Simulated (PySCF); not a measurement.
A series of related molecules.

All values: PBE0/pcSseg-1 (PySCF) at GFN2-xTB geometries, gas phase, one conformer each.

Task: Rank by LUMO energy, lowest first.
A. `CCOC/C(C)=C1\C[SiH2]1`
B. `C/C(CC(Cl)(Cl)Cl)=C1\C[SiH2]1`
C. `CC(=C1[SiH2]C1)C`
D. `C/C(CCl)=C1\C[SiH2]1`
E. `C/C(CN(C)C)=C1\C[SiH2]1`
F. `C/C(CC(N)=O)=C1/C[SiH2]1`

Result: B (-0.90 eV), D (-0.70 eV), F (-0.52 eV), A (-0.32 eV), E (-0.14 eV), C (-0.01 eV).

Task: Rank by the highest IAO charge on any atom, lowest value first.
A. `C/C(CS(=O)(=O)O)=C1/C[SiH2]1`
B. `C/C(CC(Cl)(Cl)Cl)=C1\C[SiH2]1`
C. `C/C(CN(C)C)=C1\C[SiH2]1`
D. `C/C(COC=O)=C1\C[SiH2]1`

Result: C (+0.628 e), B (+0.643 e), D (+0.663 e), A (+2.149 e).

All values together:

| SMILES | change | formula | μ (D) | HOMO (eV) | LUMO (eV) | lowest IAO charge (e) | highest IAO charge (e) | lowest Hirshfeld charge (e) | highest Hirshfeld charge (e) |
| --- | --- | --- | --- | --- | --- | --- | --- | --- | --- |
| CC(C)=C1C[SiH2]1 | parent | C5H10Si | 0.53 | -6.88 | -0.01 | -0.531 (C) | +0.627 (Si) | -0.173 (C) | +0.296 (Si) |
| C/C(CCl)=C1\C[SiH2]1 | H on C replaced by Cl | C5H9ClSi | 2.12 | -7.30 | -0.70 | -0.531 (C) | +0.638 (Si) | -0.169 (C) | +0.310 (Si) |
| C=NC/C(C)=C1\C[SiH2]1 | H on C replaced by N=CH2 | C6H11NSi | 1.12 | -6.97 | -0.46 | -0.532 (C) | +0.633 (Si) | -0.174 (C) | +0.302 (Si) |
| C/C(CC(Cl)(Cl)Cl)=C1\C[SiH2]1 | H on C replaced by CCl3 | C6H9Cl3Si | 2.16 | -7.26 | -0.90 | -0.532 (C) | +0.643 (Si) | -0.170 (C) | +0.301 (Si) |
| C/N=C\C/C(C)=C1/C[SiH2]1 | H on C replaced by CH=NMe | C7H13NSi | 1.80 | -6.59 | -0.26 | -0.531 (C) | +0.632 (Si) | -0.171 (C) | +0.302 (Si) |
| CCOC/C(C)=C1\C[SiH2]1 | H on C replaced by OC2H5 | C7H14OSi | 1.08 | -6.90 | -0.32 | -0.532 (C) | +0.629 (Si) | -0.172 (C) | +0.302 (Si) |
| C/C(CC(N)=O)=C1/C[SiH2]1 | H on C replaced by CONH2 | C6H11NOSi | 3.65 | -6.91 | -0.52 | -0.534 (C) | +0.642 (Si) | -0.301 (O) | +0.308 (Si) |
| C/C(CC(F)F)=C1\C[SiH2]1 | H on C replaced by CHF2 | C6H10F2Si | 2.15 | -7.19 | -0.36 | -0.533 (C) | +0.641 (Si) | -0.171 (C) | +0.309 (Si) |
| C/C(CN(C)C)=C1\C[SiH2]1 | H on C replaced by NMe2 | C7H15NSi | 0.50 | -6.16 | -0.14 | -0.532 (C) | +0.628 (Si) | -0.172 (C) | +0.299 (Si) |
| C/C(CS(=O)(=O)O)=C1/C[SiH2]1 | H on C replaced by SO3H | C5H10O3SSi | 3.05 | -7.34 | -0.79 | -0.882 (O) | +2.149 (S) | -0.300 (O) | +0.565 (S) |
| C/C(COC=O)=C1\C[SiH2]1 | H on C replaced by OCHO | C6H10O2Si | 1.57 | -6.99 | -0.41 | -0.540 (C) | +0.663 (Si) | -0.242 (O) | +0.312 (Si) |
| CC(=O)NC/C(C)=C1\C[SiH2]1 | H on C replaced by NHCOCH3 | C7H13NOSi | 3.57 | -6.99 | -0.41 | -0.535 (C) | +0.636 (Si) | -0.293 (O) | +0.304 (Si) |

Conformers: `[CH3:1]/[C:2]([CH2:3][Cl:4])=[C:5]1\[CH2:6][SiH2:7]1` with C1–C2–C3–Cl4 -75°; `[CH2:1]=[N:2][CH2:3]/[C:4]([CH3:5])=[C:6]1\[CH2:7][SiH2:8]1` with C1–N2–C3–C4 115°, N2–C3–C4–C5 68°; `[CH3:1]/[C:2]([CH2:3][C:4]([Cl:5])([Cl:6])[Cl:7])=[C:8]1\[CH2:9][SiH2:10]1` with C1–C2–C3–C4 93°; `[CH3:1]/[N:2]=[CH:3]\[CH2:4]/[C:5]([CH3:6])=[C:7]1/[CH2:8][SiH2:9]1` with N2–C3–C4–C5 -168°, C3–C4–C5–C6 75°; `[CH3:1][CH2:2][O:3][CH2:4]/[C:5]([CH3:6])=[C:7]1\[CH2:8][SiH2:9]1` with C1–C2–O3–C4 177°, C2–O3–C4–C5 -69°, O3–C4–C5–C6 -61°; `[CH3:1]/[C:2]([CH2:3][C:4]([NH2:5])=[O:6])=[C:7]1/[CH2:8][SiH2:9]1` with C1–C2–C3–C4 77°, C2–C3–C4–N5 65°, C3–C4–N5–H -7° and -176°; `[CH3:1]/[C:2]([CH2:3][CH:4]([F:5])[F:6])=[C:7]1\[CH2:8][SiH2:9]1` with C1–C2–C3–C4 85°, C2–C3–C4–F5 67°; `[CH3:1]/[C:2]([CH2:3][N:4]([CH3:5])[CH3:6])=[C:7]1\[CH2:8][SiH2:9]1` with C1–C2–C3–N4 61°, C2–C3–N4–C5 67°; `[CH3:1]/[C:2]([CH2:3][S:4](=[O:5])(=[O:6])[OH:7])=[C:8]1/[CH2:9][SiH2:10]1` with C1–C2–C3–S4 -89°, C2–C3–S4–O5 -72°, C3–S4–O7–H 121°; `[CH3:1]/[C:2]([CH2:3][O:4][CH:5]=[O:6])=[C:7]1\[CH2:8][SiH2:9]1` with C1–C2–C3–O4 -81°, C2–C3–O4–C5 -85°, C3–O4–C5–O6 -2°; `[CH3:1][C:2](=[O:3])[NH:4][CH2:5]/[C:6]([CH3:7])=[C:8]1\[CH2:9][SiH2:10]1` with C1–C2–N4–C5 -176°, C2–N4–C5–C6 112°, N4–C5–C6–C7 -79°.

Task: Give the shifts from the parent, `CC(C)=C1C[SiH2]1`.

Result: 
```
                       SMILES  change in μ (D)  change in HOMO (eV)  change in LUMO (eV)
         C/C(CCl)=C1\C[SiH2]1            +1.59                -0.42                -0.69
        C=NC/C(C)=C1\C[SiH2]1            +0.59                -0.09                -0.45
C/C(CC(Cl)(Cl)Cl)=C1\C[SiH2]1            +1.63                -0.38                -0.89
     C/N=C\C/C(C)=C1/C[SiH2]1            +1.27                +0.29                -0.25
        CCOC/C(C)=C1\C[SiH2]1            +0.55                -0.02                -0.31
     C/C(CC(N)=O)=C1/C[SiH2]1            +3.12                -0.03                -0.51
      C/C(CC(F)F)=C1\C[SiH2]1            +1.62                -0.31                -0.35
      C/C(CN(C)C)=C1\C[SiH2]1            -0.03                +0.72                -0.13
 C/C(CS(=O)(=O)O)=C1/C[SiH2]1            +2.52                -0.46                -0.78
       C/C(COC=O)=C1\C[SiH2]1            +1.04                -0.11                -0.40
    CC(=O)NC/C(C)=C1\C[SiH2]1            +3.04                -0.11                -0.40
```

Timing: 12 timed runs behind this (PBE0/pcSseg-1 NMR shielding; inputs of 16 to 24 atoms) took 43 s to 1.8 min of wall time each (median 80 s), on one thread of Arm Neoverse N1. The hosts were shared, so the times are rough.
